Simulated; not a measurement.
Reactions of `NC(=O)B(O)F`.

Program: an electronic-structure code. Geometries: PBE0-D4/def2-TZVP. ΔE: electronic, gas phase. CCSD(T)/CBS is the MP2 limit (def2-TZVPP, def2-QZVPP) plus CCSD(T) − MP2 in def2-TZVPP, frozen cores. This one scheme is used for every species, atoms too. For atomizations the MP2-based limit and the directly extrapolated one differ by several kJ/mol either way, and by 10 to 25 for some Ge, Se and Sn compounds, so smaller differences from it don't rank the levels. Functionals use def2-TZVPP. No spin–orbit coupling; open shells (•) take unrestricted orbitals. Spin–orbit coupling would lower the free atoms: a little for B, C, F, O. Each species was taken in one conformer, which may not be the lowest.

| reaction | PBE-D4 (kcal/mol) | MP2/CBS(def2) (kcal/mol) | CCSD(T)/CBS(def2) (kcal/mol) |
| --- | --- | --- | --- |
| `NC(=O)B(O)F` + `CNC` → `CN(C)B(O)F` + `NC=O` | -24.2 | -26.1 | -25.4 |
| `NC(=O)B(O)F` → B• + C• + F• + 3 H• + N• + 2 O• | 991.7 | 986.8 | 949.3 |
| `NC(=O)B(O)F` + CH₃NH₂ → `CNC(N)=O` + `OBF` | -6.5 | -7.4 | -6.7 |
| `NC(=O)B(O)F` + `O[SiH3]` → `OB(F)O[SiH3]` + `NC=O` | -29.5 | -32.0 | -31.9 |
| `NC(=O)B(O)F` + CH₃OH → `NC(=O)CO` + `OBF` | -0.4 | -1.4 | -1.1 |
| `NC(=O)B(O)F` + H–F → `OB(F)F` + `NC=O` | -32.5 | -33.2 | -33.4 |
| `NC(=O)B(O)F` + `CCF` → `OB(F)CF` + `CC(N)=O` | -3.7 | -4.1 | -4.1 |
| `NC(=O)B(O)F` + `C=N` → `C=NB(O)F` + `NC=O` | -14.9 | -15.3 | -14.4 |
| `NC(=O)B(O)F` + CH₃NH₂ → `CNB(O)F` + `NC=O` | -24.0 | -25.8 | -25.1 |

Largest T1 diagnostic: 0.016, for `NC=O`.

Wall times of runs on species here (2 to 13 atoms): PBE0-D4/def2-TZVPP single point (19 runs), 0.15 to 15 s each on 2 to 4 threads, plus one NVIDIA H100 GPU for one of the runs; CCSD(T)/def2-QZVPP single point (5 runs), 0.75 to 87 s each on 2 to 4 threads. They ran on various AMD EPYC, Arm Neoverse and Intel Xeon processors (where recorded). Some hosts and some GPUs were shared, and the program was a development build.
